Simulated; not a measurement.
Reactions of C₂H₃ClSe, SMILES `C=C(Cl)[SeH]`.

Gas-phase electronic energies from the program, PBE0-D4/def2-TZVP geometries. CCSD(T)/CBS adds triple-zeta CCSD(T) − MP2 to the extrapolated MP2 energy (def2 sets, frozen cores). This one scheme is used for every species, atoms too. Functionals use def2-TZVPP. No spin–orbit coupling; open shells (•) take unrestricted orbitals. Spin–orbit coupling would lower the free atoms: a little for C, Cl; clearly for Se. Bonds to Ga, Ge, Se are less sure, by a few kJ/mol each and by 10 to 20 or more in all where they break to atoms, as the def2 sets lack core-valence functions. Scalar relativity is left out up to krypton. One conformer a species, not always the lowest.

```
                                                                          reaction  CCSD(T)/CBS(def2) (kJ/mol)
                                                      `C=C(Cl)[SeH]` → `ClCC=[Se]`                           ?
                                 `C=C(Cl)[SeH]` + `O=CO` → `O=C(O)[SeH]` + `C=CCl`                         -19
                      `C=C(Cl)[SeH]` + `[NH2][GaH2]` → `[NH2][GaH][SeH]` + `C=CCl`                        -154
                                        `C=C(Cl)[SeH]` + H–F → `C=C(F)[SeH]` + HCl                          22
                                          `C=C(Cl)[SeH]` + H–F → `C=C(F)Cl` + H₂Se                          39
`C=C(Cl)[SeH]` + `[CH3][GeH]([CH3])[Cl]` → `[CH3][Ge]([CH3])([Cl])[SeH]` + `C=CCl`                        -115
                                 `C=C(Cl)[SeH]` + `CBOC` → `COB(C)[SeH]` + `C=CCl`                        -115
                                         `C=C(Cl)[SeH]` + PH₃ → `P[SeH]` + `C=CCl`                         -61
                                     `C=C(Cl)[SeH]` + `CSC` → `CSC[SeH]` + `C=CCl`                           ?
                                          `C=C(Cl)[SeH]` → 2 C• + Cl• + 3 H• + Se•                           ?
```

Problem. Fill in the missing values. (Best estimate.)

Solution. Computed: `C=C(Cl)[SeH]` → `ClCC=[Se]`: -4.6 kJ/mol; `C=C(Cl)[SeH]` + `CSC` → `CSC[SeH]` + `C=CCl`: -4.1 kJ/mol; `C=C(Cl)[SeH]` → 2 C• + Cl• + 3 H• + Se•: +2440.9 kJ/mol.

Largest T1 diagnostic: 0.016, for `O=CO`.

Wall-clock times of runs on species here (2 to 12 atoms): PBE0-D4/def2-TZVPP single point (20 runs), 0.15 to 19 s each on 2 to 4 threads; PBE0-D4/def2-TZVP relaxation (20 runs), 0.65 to 58 s each on 2 to 4 threads, plus one NVIDIA H100 GPU for one of the runs; CCSD(T)/def2-TZVPP single point (20 runs), 0.25 s to 4.9 min each on 2 to 4 threads, plus one NVIDIA H100 GPU for one of the runs; PBE0-D4/def2-TZVP vibrational analysis (17 runs), 1.2 s to 2.5 min each on 2 to 4 threads. They ran on various AMD EPYC, Arm Neoverse and Intel Xeon processors (where recorded). Some hosts and some GPUs were shared with other jobs. The program was a development build.
